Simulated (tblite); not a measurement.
C5H15Si2Te, charge +1, singlet, at a GFN2-xTB geometry (a state made from the parent by changing its charge); GFN1-xTB in tblite.

Input for tblite:
```
$ tblite run mol.xyz --method gfn1 --charge 1 --spin 0 --guess eeq --json tblite.json --no-restart

# file mol.xyz
23

C      1.95084803     2.23945495     0.80969155
Si     1.99250483     0.39831355     0.36694922
C      3.74316667    -0.30208848     0.42587202
Te     0.16387073    -1.07846258    -0.23598735
Si    -1.89728743     0.59387950    -0.11481422
C     -1.50849125     1.97806375    -1.35965234
C     -3.32893433    -0.52916364    -0.63939321
C     -1.98695200     1.16253066     1.69752908
H      0.93882288     2.62797331     0.88741374
H      2.47401107     2.82694245     0.05725821
H      2.45010685     2.42053276     1.75999029
H      4.41328243     0.25578786    -0.22573038
H      4.15229768    -0.24944174     1.43314636
H      3.76534205    -1.34339194     0.11368850
H     -1.33014580     1.57435102    -2.35255237
H     -0.63912404     2.56655930    -1.08128800
H     -2.35035908     2.65948820    -1.43500874
H     -3.44089075    -1.37546140     0.03382252
H     -4.26926024     0.01511968    -0.63743018
H     -3.18190932    -0.92202446    -1.64240026
H     -2.85232387     1.80084632     1.84739235
H     -2.09068546     0.31477122     2.36927122
H     -1.11130901     1.72451573     2.00959583
```

Output, abridged:

```
xTB calculator
 | screened Coulomb repulsion
 | Coulomb electrostatics
 |  * isotropic Klopman-Ohno-Mataga-Nishimoto electrostatics
 |  * onsite third-order electrostatics
 | DFT-D3(BJ) dispersion correction

halogen bonding energy    0.0000000000000E+00 Eh
repulsion energy          3.3149194756013E-01 Eh
dispersion energy        -1.2436845943956E-02 Eh
number of electrons       4.8000000000000E+01 e
integral cutoff           2.8146159136829E+01 bohr

------------------------------------------------------------
  cycle        total energy    energy error   density error
------------------------------------------------------------
      1     -25.74941990303  -2.6068475E+01   5.3291454E-01
      2     -25.76211236117  -1.2692458E-02   3.1981599E-01
      3     -25.70749345254   5.4618909E-02   8.9556743E-02
      4     -25.76757481469  -6.0081362E-02   1.1858053E-02
      5     -25.76790307375  -3.2825906E-04   4.0922473E-03
      6     -25.76790192806   1.1456835E-06   2.5744220E-03
      7     -25.76795387464  -5.1946575E-05   7.9524811E-04
      8     -25.76795471311  -8.3846752E-07   6.0508272E-04
      9     -25.76795741434  -2.7012288E-06   8.7402627E-05
     10     -25.76795746624  -5.1902191E-08   9.0304185E-06
------------------------------------------------------------

electronic energy        -2.6087012567854E+01 Eh
total energy             -2.5767957466237E+01 Eh

Post processing:
 | Mayer-Wiberg bond orders

[Info] JSON dump of results written to 'tblite.json'
```
